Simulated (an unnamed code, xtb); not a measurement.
Molecule: YF2 (charge +1, singlet). SMILES: [F][Y+][F]

Atoms: Y1, F2, F3. Bonds: Y1-F2, Y1-F3.

Optimised bond lengths (Å) and angles (degrees) at several levels: GFN2-xTB with xtb; HF/def2-TZVP with the unnamed code; r2SCAN/def2-TZVP with the unnamed code.

```csv
coordinate,GFN2-xTB,HF/def2-TZVP,r2SCAN/def2-TZVP
Y1-F2,2.167,1.924,1.912
F2-Y1-F3,87.4,119.4,109.8
```
